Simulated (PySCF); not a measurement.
[OsCp(CO)2(CS)]+, C8H5O2OsS (charge +1 and singlet state).
Bonds: Os1–C2, Os1–C3, Os1–C4, Os1–C5, Os1–C6, Os1–C12, Os1–C14, Os1–C16, C2–C3, C2–C6, C3–C4, C4–C5, C5–C6, C12–O13, C14–O15, C16–S17. Hydrogens: H7 on C2; H8 on C3; H9 on C4; H10 on C5; H11 on C6.

Method: PySCF, PBE0-D3(BJ)/def2-SVP geometry optimisation, gas phase, def2 core potentials past Kr; density fitting, grid level 1; the optimiser is geomeTRIC in internal coordinates, started from a GFN2-xTB structure with every atom displaced at random (about 0.03 Å).

At the end of the run (lengths in Å): C4–C5 1.440, C4–H9 1.090, Os1–C14 1.923, C3–H8 1.090, Os1–C2 2.275, C12–O13 1.135, Os1–C12 1.924, C3–Os1–C14 131.0°, C2–C3–C4 108.5°, C3–Os1–C12 138.0°, C4–Os1–C14 98.9°, C2–Os1–C4–C3 -37°, C2–Os1–C5–C4 -80°, H10–C5–C4–Os1 118°, H8–C3–C4–Os1 -117°.

Question: These geometries were met on the way; a selection of coordinates is given. Order them by energy above the end point, lowest first.
A. C4–C5 1.444, C4–H9 1.080, Os1–C14 1.920, C3–H8 1.100, Os1–C2 2.254, C12–O13 1.135, Os1–C12 1.932, C3–Os1–C14 128.4°, C2–C3–C4 107.6°, C3–Os1–C12 140.8°, C4–Os1–C14 96.6°, C2–Os1–C4–C3 -38°, C2–Os1–C5–C4 -79°, H10–C5–C4–Os1 124°, H8–C3–C4–Os1 -122°
B. C4–C5 1.422, C4–H9 1.086, Os1–C14 1.930, C3–H8 1.090, Os1–C2 2.237, C12–O13 1.123, Os1–C12 1.951, C3–Os1–C14 126.2°, C2–C3–C4 110.2°, C3–Os1–C12 141.6°, C4–Os1–C14 94.3°, C2–Os1–C4–C3 -37°, C2–Os1–C5–C4 -82°, H10–C5–C4–Os1 128°, H8–C3–C4–Os1 -126°
C. C4–C5 1.448, C4–H9 1.095, Os1–C14 1.924, C3–H8 1.095, Os1–C2 2.274, C12–O13 1.139, Os1–C12 1.920, C3–Os1–C14 129.2°, C2–C3–C4 108.6°, C3–Os1–C12 140.0°, C4–Os1–C14 97.0°, C2–Os1–C4–C3 -37°, C2–Os1–C5–C4 -80°, H10–C5–C4–Os1 120°, H8–C3–C4–Os1 -118°
D. C4–C5 1.441, C4–H9 1.090, Os1–C14 1.923, C3–H8 1.089, Os1–C2 2.279, C12–O13 1.135, Os1–C12 1.927, C3–Os1–C14 129.5°, C2–C3–C4 108.5°, C3–Os1–C12 139.2°, C4–Os1–C14 97.6°, C2–Os1–C4–C3 -37°, C2–Os1–C5–C4 -80°, H10–C5–C4–Os1 118°, H8–C3–C4–Os1 -116°
E. C4–C5 1.327, C4–H9 1.193, Os1–C14 2.016, C3–H8 1.001, Os1–C2 2.208, C12–O13 1.074, Os1–C12 1.871, C3–Os1–C14 123.8°, C2–C3–C4 101.9°, C3–Os1–C12 143.4°, C4–Os1–C14 94.4°, C2–Os1–C4–C3 -41°, C2–Os1–C5–C4 -77°, H10–C5–C4–Os1 133°, H8–C3–C4–Os1 -130°

Answer: D (0.006 eV), C (0.021 eV), A (0.070 eV), B (0.226 eV), E (1.663 eV).

```tsv
step	E above end (eV)	rms distance from the end, all atoms (Å)	largest force (eV/Å)	rms shift of all bonds from the end (Å)
5	0.006	0.026	0.062	0.002
3	0.021	0.036	0.601	0.004
2	0.070	0.047	0.649	0.007
1	0.226	0.065	1.938	0.015
0	1.663	0.092	9.674	0.053
```

Rows stand in the order of the answer.

The PBE0-D3(BJ)/def2-SVP geometry optimisation behind this (17 atoms in its input) needed 17 min on one thread of Arm Neoverse N1, with a peak memory of 1.4 GiB. The host was shared with other jobs.
